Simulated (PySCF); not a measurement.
# How the electrostatic solvation energy scales with the dielectric constant

System: H₅AlGeO₂, singlet, at a GFN2-xTB geometry (such geometries of metal compounds can be far from the true shape). Level: PBE/6-31G (PySCF). Sums are taken with unrounded values, so a last digit can differ.

IEF-PCM at a fixed geometry gives E(solvent) - E(gas) = -6.50 kcal/mol in dimethylsulfoxide (ε = 46.826). Other solvents: methanol (ε = 32.613), n-hexane (ε = 1.8819).

Question: Estimate the other solvents by scaling with f(ε) = (ε - 1)/(2ε + 1) (Onsager, for a dipole).

Answer: f = 0.4842 for dimethylsulfoxide; each estimate is -6.50 × f(ε)/0.4842.
| solvent | f(ε) | estimate (kcal/mol) | IEF-PCM run (kcal/mol) |
|---|---|---|---|
| methanol | 0.4774 | -6.41 | -6.40 |
| n-hexane | 0.1851 | -2.48 | -2.36 |
The scaling leaves out higher multipoles, the cavity's shape and the solute's polarisation. Cavity and dispersion terms are in neither column.
